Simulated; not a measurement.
Reactions of `CNC(C)O`.

Computed with an electronic-structure code on PBE0-D4/def2-TZVP structures; ΔE is electronic, products minus reactants. CBS: MP2 limit from def2 TZ/QZ plus the TZ coupled-cluster correction, frozen cores. This one scheme is used for every species, atoms too. Double bonds are as drawn, so ΔE can hold a change between cis and trans. Functionals use def2-TZVPP. Open shells (•) are unrestricted, without spin–orbit coupling. Spin–orbit coupling would lower the free atoms: a little for C, O. Each species was taken in one conformer, which may not be the lowest.

| reaction | CCSD(T)/CBS(def2) (kcal/mol) |
| --- | --- |
| `CNC(C)O` + NH₃ → `CNC(N)O` + CH₄ | ? |
| `CNC(C)O` + `FC[SiH3]` → `C[SiH2]CF` + `CC(N)O` | -18.8 |
| `CNC(C)O` + `C/N=C\N` → `C/N=C/NC` + `CC(N)O` | -3.9 |
| `CNC(C)O` → 3 C• + 9 H• + N• + O• | 1272.4 |
| `CNC(C)O` → `[CH2]` (triplet) + `CNCO` | ? |
| `CNC(C)O` + `OBCCl` → `COBCCl` + `CNCO` | 19.2 |
| `CNC(C)O` + H₂O → `CNC(O)O` + CH₄ | 1.0 |
| `CNC(C)O` + `C#CO` → `C#COC(C)O` + CH₃NH₂ | 0.0 |
| `CNC(C)O` + NH₃ → `CNC(C)N` + H₂O | ? |
| `CNC(C)O` → `CNCOC` | 13.3 |

Fill in the missing values. (An estimate is asked.)

The program gave: `CNC(C)O` + NH₃ → `CNC(N)O` + CH₄: 0.0 kcal/mol; `CNC(C)O` → `[CH2]` (triplet) + `CNCO`: +108.2 kcal/mol; `CNC(C)O` + NH₃ → `CNC(C)N` + H₂O: -0.9 kcal/mol.

Largest T1 diagnostic: 0.013, for `C#CO`.

Wall times of runs on species here (3 to 15 atoms): PBE0-D4/def2-TZVPP single point (20 runs), 0.2 to 3.8 s each; CCSD(T)/def2-TZVPP single point (20 runs), 0.3 s to 10 min each. They ran on 2 to 4 threads of various AMD EPYC, Arm Neoverse and Intel Xeon processors (where recorded). Some hosts were shared with other jobs. The program was a development build.
